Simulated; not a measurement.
Input file:

```yaml
crystal:
  periodic: [false, false, false]
  atoms:
    - { symbol: B, position_ang: [-0.016239, 0.011117, 0.080483] }
    - { symbol: "N", position_ang: [-0.016126, -0.001447, 1.464377] }
    - { symbol: H, position_ang: [-0.848874, -0.081866, 2.01173] }
    - { symbol: H, position_ang: [0.833093, 0.070623, 1.990361] }
    - { symbol: F, position_ang: [1.111572, 0.119446, -0.597836] }
    - { symbol: Cl, position_ang: [-1.531126, -0.117874, -0.829116] }
basis:
  gaussian: { orbitals: "6-31G*" }
hamiltonian:
  xc: { name: BHLYP }
md:
  timestep: 3.0
  n_steps: 40
  ensemble: nvt_nose_hoover
  temperature: 3000.0
  initial_velocities: maxwell_boltzmann
  seed: 263922
```

Command:

```bash
$ dft run input.yaml --threads 1 --pin off --max-ram 2048MiB --backend cpu --events-out ev --progress --plain --runs-dir out
```

Hardware: 1 thread of Intel(R) Xeon(R) Platinum 8488C (Sapphire Rapids), with other jobs on the host.

Problem. Roughly how long does this run take, and how much memory?

Solution. 77 s, with a peak of 0.14 GiB, for 41 ionic steps.
